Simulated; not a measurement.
The ruthenium ion Ru23+, 21 electrons, occupied as [Ar] 3d3. Calculated with a radial shooting solver on a logarithmic mesh with Libxc functionals: non-relativistic Kohn-Sham, PBE, spin-polarised, spherical densities, point nucleus; open shells are filled with parallel spins first (spin-orbit coupling, left out, can overturn this in heavy ions); relativity is left out, which matters for an element this heavy.

Unscreened Slater integrals over Kohn-Sham orbitals (eV). They are taken over the spin-up orbitals.

| integral | value |
|---|---|
| F0(3d,3d) | 74.256 |
| F2(3d,3d) | 38.004 |
| F4(3d,3d) | 24.490 |
| F0(3d,3p) | 69.103 |
| F2(3d,3p) | 33.416 |
| G1(3d,3p) | 36.410 |
| G3(3d,3p) | 24.104 |
| F0(3d,3s) | 67.660 |
| G2(3d,3s) | 26.781 |
| F0(3d,2p) | 94.961 |
| F2(3d,2p) | 27.423 |
| G1(3d,2p) | 24.862 |
| G3(3d,2p) | 14.316 |
| F0(3p,3p) | 66.007 |
| F2(3p,3p) | 33.401 |
| F0(3p,3s) | 64.755 |
| G1(3p,3s) | 42.113 |
| F0(3p,2p) | 87.679 |
| F2(3p,2p) | 21.224 |
| G0(3p,2p) | 8.3291 |
| G2(3p,2p) | 9.1017 |
| F0(3s,3s) | 63.731 |
| F0(3s,2p) | 83.835 |
| G1(3s,2p) | 8.1811 |
| F0(2p,2p) | 193.03 |
| F2(2p,2p) | 92.026 |

Derived for the open shells (J is the average intra-shell exchange parameter used in DFT+U). 3d: Racah B = F2/49 - 5 F4/441 = 0.4979 eV, C = 35 F4/441 = 1.944 eV, C/B = 3.90, F4/F2 = 0.644, J = (F2 + F4)/14 = 4.464 eV.

The calculation behind this took 0.14 s (wall time) on one thread (processor not recorded).
